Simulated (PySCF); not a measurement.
C7H9PS.
Structure used (PBE0-D3(BJ)/def2-SVP), in Å, numbered top down from 1:
```
atom  x, y, z in Å
C1     2.5304    2.5381   -0.7713
C2     2.4624    1.3434   -0.5808
C3     2.3038   -0.0784   -0.3634
P4     0.5354   -0.6312   -0.4065
S5     0.3423   -2.5429   -0.1161
C6    -0.3622    0.5200    0.7304
C7    -1.2610    1.3093   -0.1726
C8    -1.1628    1.0983   -1.4907
C9    -0.1627    0.0867   -1.9623
H10    2.6034    3.5969   -0.9384
H11    2.6964   -0.3977    0.6160
H12    2.8260   -0.6777   -1.1273
H13    0.3517    1.1611    1.2755
H14   -0.9105   -0.0834    1.4712
H15   -1.9726    2.0239    0.2516
H16   -1.7886    1.6290   -2.2143
H17    0.6361    0.5390   -2.5746
H18   -0.6148   -0.7314   -2.5453
```

Computed, not measured: TDDFT PBE0/def2-SVPD, vertical, gas phase, core orbitals frozen in the response (PySCF).

Ground-to-excited transition dipoles (e·a0, same axes as the geometry; the sign carries no meaning), for the states with f of 0.002 or more among the lowest 9:

| state | E (hartree) | μx | μy | μz |
| --- | --- | --- | --- | --- |
| S2 | 0.2005 | -0.269 | -0.078 | -0.010 |
| S4 | 0.2031 | -0.314 | -0.519 | 0.063 |
| S5 | 0.2163 | 0.019 | -0.038 | -0.271 |
| S6 | 0.2183 | -0.175 | 0.337 | -0.061 |
| S7 | 0.2208 | -0.007 | 0.027 | 0.146 |
| S8 | 0.2239 | 0.384 | -0.014 | 0.036 |
| S9 | 0.2247 | 0.039 | -0.065 | -0.435 |

(1) What oscillator strength does each state have?

(2) What is the point group, and which symmetry does each of these states have?

(3) What angle do the transition dipoles of S2 and S8 make?

Results:

(1) f = (2/3) ΔE |μ|² with ΔE in hartree (27.2114 eV).

| state | \|μ\|² (au) | \|μ\| (D) | f |
| --- | --- | --- | --- |
| S2 | 0.078 | 0.71 | 0.010 |
| S4 | 0.372 | 1.55 | 0.050 |
| S5 | 0.075 | 0.70 | 0.011 |
| S6 | 0.148 | 0.98 | 0.022 |
| S7 | 0.022 | 0.38 | 0.003 |
| S8 | 0.149 | 0.98 | 0.022 |
| S9 | 0.195 | 1.12 | 0.029 |

(2) Cs. The ground state is totally symmetric, so the direction of μ fixes the label. Polarised normal to the mirror plane, so A″: S5, S7 and S9. Polarised in the mirror plane, so A′: S2, S4, S6 and S8.

(3) |cos θ| = |μa·μb| / (|μa| |μb|) = 0.95, so θ ≈ 19° (taken between 0 and 90°, since the signs are arbitrary).

The vertical ionisation energy (ΔSCF) is 9.44 eV, 3.33 eV above S9.

Hardware: one thread of an Arm Neoverse V1, no GPU, shared host with 32 logical CPUs at a one-minute load of 17. Cost: 4.7 min wall (grids of density and orbitals included), 1.1 GiB resident at most.

One conformer stands for the species.
